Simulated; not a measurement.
Results of a calculation; reference values are marked as such.
No4+, configuration [Rn] 5f12 (the NIST ground configuration).

Code: a radial shooting solver on a logarithmic mesh with Libxc functionals. Model: scalar-relativistic Kohn-Sham, SCAN, spin-polarised, spherical densities, finite nucleus; open shells are filled with parallel spins first (spin-orbit coupling, left out, can overturn this in heavy ions); meta-GGA in the generalised Kohn-Sham scheme; Fermi nuclear charge, rms radius 5.9 fm (estimated from 0.836 A^(1/3) + 0.57 fm).

Energy parts (eV):
| part | energy |
|---|---|
| total | -994402.60 |
| kinetic | 1228996.54 |
| electron-nucleus | -2567773.17 |
| Hartree | 359915.62 |
| exchange-correlation | -15541.58 |

Orbitals (lengths in bohr, moments of r in powers of bohr; r(90%) holds 90 % of the orbital's charge):
| orbital | occ. | eigenvalue (eV) | r(90%) |
|---|---|---|---|
| 1s up | 1 | -150139.6 | 0.0218 |
| 1s down | 1 | -150139.6 | 0.0218 |
| 2s up | 1 | -29333.59 | 0.0765 |
| 2s down | 1 | -29333.57 | 0.0765 |
| 2p up | 3 | -23355.57 | 0.0770 |
| 2p down | 3 | -23355.54 | 0.0770 |
| 3s up | 1 | -7694.753 | 0.186 |
| 3s down | 1 | -7694.474 | 0.186 |
| 3p up | 3 | -6068.513 | 0.199 |
| 3p down | 3 | -6068.180 | 0.199 |
| 3d up | 5 | -4874.729 | 0.188 |
| 3d down | 5 | -4874.418 | 0.188 |
| 4s up | 1 | -2116.835 | 0.386 |
| 4s down | 1 | -2116.602 | 0.386 |
| 4p up | 3 | -1586.788 | 0.426 |
| 4p down | 3 | -1586.591 | 0.426 |
| 4d up | 5 | -1129.646 | 0.450 |
| 4d down | 5 | -1129.402 | 0.450 |
| 4f up | 7 | -674.7980 | 0.451 |
| 4f down | 7 | -674.3983 | 0.451 |
| 5s up | 1 | -528.9999 | 0.768 |
| 5s down | 1 | -527.6559 | 0.768 |
| 5p up | 3 | -358.6607 | 0.878 |
| 5p down | 3 | -356.9493 | 0.878 |
| 5d up | 5 | -199.8925 | 1.03 |
| 5d down | 5 | -198.1089 | 1.03 |
| 5f up | 7 | -54.8235 | 1.51 |
| 5f down | 5 | -53.3846 | 1.53 |
| 6s up | 1 | -110.4535 | 1.68 |
| 6s down | 1 | -109.7304 | 1.68 |
| 6p up | 3 | -70.1334 | 2.10 |
| 6p down | 3 | -69.5492 | 2.10 |

The highest occupied level is 5f down at -53.385 eV. Spin moment in Bohr magnetons: 2.

Empty levels of this run are not shown, since the potential may be unsettled where no density lies.

The run behind this needed 0.41 s of wall time on one thread (processor not recorded).
